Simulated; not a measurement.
`C[SiH2]OCF` → `FCO[SiH3]` + `[CH2]` (triplet)  (formal loss of a carbene)

Computed with an electronic-structure code on PBE0-D4/def2-TZVP structures; ΔE is electronic, products minus reactants. CBS: MP2 limit from def2 TZ/QZ plus the TZ coupled-cluster correction, frozen cores. This one scheme is used for every species. DFT in def2-TZVPP. HSE06 is defined as in plane-wave codes. Triplets are unrestricted, without spin–orbit coupling. Each species was taken in one conformer, which may not be the lowest.

```csv
level,ΔE (kJ/mol)
PBE-D4,494.1
r2SCANh-D4,465.9
CAM-B3LYP-D4,483.6
revPBE,461.8
PBE0,480.0
HSE06,480.7
HF/def2-SVP,337.4
HF/def2-QZVPP,334.2
```

(1) What does CCSD(T)/CBS give? (An estimate is asked.)

(2) What do rigid-rotor, harmonic-oscillator terms from PBE0-D4/def2-TZVP frequencies (298.15 K, 1 bar) make of the CCSD(T)/CBS value? (An estimate is asked.)

Largest T1 diagnostic among the species: 0.012.

Answers

(1) Computed: +486.8 kJ/mol. The listed levels differ from it by 7.3, -20.9, -3.2, -25.0, -6.8, -6.1, -149.4, -152.6 kJ/mol.

(2) The program gave: ΔZPE = -30.6 kJ/mol, ΔH = +462.1 kJ/mol, ΔS = 159 J/(mol·K), ΔG = +414.6 kJ/mol. Open shells count their whole term as degenerate.

From PBE to PBE0 (25 % exact exchange), in def2-TZVPP and without D4, ΔE moves by −7.5 kJ/mol. In def2-TZVPP, CCSD(T) changes the Hartree–Fock value by +139.8 kJ/mol (the triples alone add +11.5 kJ/mol) and MP2 changes it by +154.0 kJ/mol.

CCSD(T)/CBS has its own doubt, a few kJ/mol and more with outer-core shells, so smaller differences from it don't rank the levels.

Wall times of runs on species here (3 to 12 atoms): PBE-D4/def2-TZVPP single point (3 runs), 0.5 to 2.9 s each; CAM-B3LYP-D4/def2-TZVPP single point (3 runs), 0.51 to 3.5 s each; MP2/def2-QZVPP single point (2 runs), 22 s each; PBE0-D4/def2-TZVP vibrational analysis (3 runs), 1.9 s to 2.8 min each. They ran on 2 to 4 threads of various AMD EPYC, Arm Neoverse and Intel Xeon processors. The hosts were shared, and the program was a development build.
